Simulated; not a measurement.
The numbers below are computed, except where a source is named.
Hg, 80 electrons, occupied as [Xe] 4f14 5d9.5 6s2 7s0.5 (fractional occupations, a model configuration). Code: a radial shooting solver on a logarithmic mesh with Libxc functionals. Model: scalar-relativistic Kohn-Sham, PBE, spin-unpolarised, spherical densities, finite nucleus; Fermi nuclear charge, rms radius 5.4648 fm.

Normalised radial functions P(r) = r R(r), r in bohr:

r              5s       5p       7s
0.002908   0.1713   0.0148   0.0127
0.004853   0.2114   0.0335   0.0156
0.008097   0.2175   0.0731   0.0161
0.01351    0.1368   0.1467   0.0101
0.02255   -0.0734   0.2501  -0.0054
0.03762   -0.3146   0.3018  -0.0233
0.06277   -0.2188   0.1055  -0.0161
0.1047     0.3486  -0.3370   0.0259
0.1748     0.2779  -0.2541   0.0197
0.2916    -0.6697   0.5530  -0.0494
0.4866     0.1187   0.0981   0.0170
0.812      1.2667  -1.0925   0.0700
1.355      0.5900  -0.7756  -0.0862
2.261      0.0567  -0.1409  -0.1284
3.773      0.0007  -0.0053   0.0898
6.295      0.0000  0.0000   0.3290
10.5       0.0000  0.0000   0.3185
17.53      0.0000  0.0000   0.0820
29.25      0.0000   0.0000   0.0037

5s: eigenvalue -122.50 eV, 4 radial nodes at r = 0.0194, 0.0782, 0.203, 0.469 bohr, <r> = 0.901 bohr, 90 % of the charge inside 1.29 bohr. 5p: eigenvalue -70.841 eV, 3 radial nodes at r = 0.0716, 0.207, 0.505 bohr, <r> = 1.04 bohr, 90 % of the charge inside 1.50 bohr. 7s: eigenvalue -1.078 eV, 6 radial nodes at r = 0.0194, 0.0780, 0.201, 0.454, 1.06, 3.19 bohr, <r> = 9.09 bohr, 90 % of the charge inside 13.2 bohr.

The run behind this took 0.2 s (wall time) on one thread (processor not recorded).
